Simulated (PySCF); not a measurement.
TeEt2: computed shieldings and shifts

TeEt2, C4H10Te, point group C1.

Geometry:
```csv
atom,x (Å),y (Å),z (Å)
Te1,-0.003,-0.094,-1.147
C2,1.582,-0.054,0.335
C3,2.945,0.136,-0.300
H4,1.526,-0.999,0.895
H5,1.339,0.769,1.023
H6,3.733,0.135,0.471
H7,3.180,-0.671,-1.011
H8,3.009,1.091,-0.843
C9,-1.579,-0.046,0.343
C10,-2.955,-0.069,-0.293
H11,-1.423,0.867,0.935
H12,-1.422,-0.916,0.997
H13,-3.739,-0.037,0.481
H14,-3.111,0.796,-0.957
H15,-3.114,-0.982,-0.887
```

GIAO calculations in PySCF 2.14 on the PBE0-D3(BJ)/def2-SVP structure: isolated species, scalar relativity only through the core potential, equivalent atoms averaged; basis pcSseg-1 (def2-TZVP on Te).

(1) Give the isotropic shieldings (ppm) with KT2, PBE0.

(2) And the chemical shifts, against references computed in the same way?

(3) Which part of the shielding of C2/C9 depends on the functional?

## Answers

(1) 
```json
{"atoms": "C2/C9", "environment": "carbon bonded to C, Te, 2 H", "KT2": "159.8", "PBE0": "163.7"}
{"atoms": "C3/C10", "environment": "carbon bonded to C, 3 H", "KT2": "166.8", "PBE0": "169.3"}
{"atoms": "H4/H5/H11/H12", "environment": "hydrogen on a carbon bonded to C, Te", "KT2": "28.60", "PBE0": "28.94"}
{"atoms": "H6/H7/H8/H13/H14/H15", "environment": "hydrogen on a carbon bonded to C", "KT2": "29.76", "PBE0": "29.92"}
{"atoms": "HOMO–LUMO gap (eV)", "environment": "–", "KT2": "3.15", "PBE0": "5.10"}
```

(2) 
| atoms | nucleus, reference | KT2 | PBE0 |
| --- | --- | --- | --- |
| C2/C9 | $^{13}$C, TMS | 23.5 | 20.7 |
| C3/C10 | $^{13}$C, TMS | 16.4 | 15.1 |
| H4/H5/H11/H12 | $^{1}$H, TMS | 2.58 | 2.33 |
| H6/H7/H8/H13/H14/H15 | $^{1}$H, TMS | 1.42 | 1.35 |

(3) Diamagnetic: KT2 250, PBE0 248 ppm; paramagnetic: KT2 -90, PBE0 -84 ppm.

Te is described by an effective core potential, so it has no shielding of its own here; spin–orbit effects on the atoms bonded to it, which can be large, are absent, and the values of these neighbours are rough.

Wall times with 15 atoms in the input: KT2/pcSseg-1 Te:def2-TZVP NMR shielding, 45 s; PBE0/pcSseg-1 Te:def2-TZVP NMR shielding, 50 s. They ran on one thread of Arm Neoverse N1. Each time covers all that its run computed. The hosts were shared with other jobs, which can slow a run.
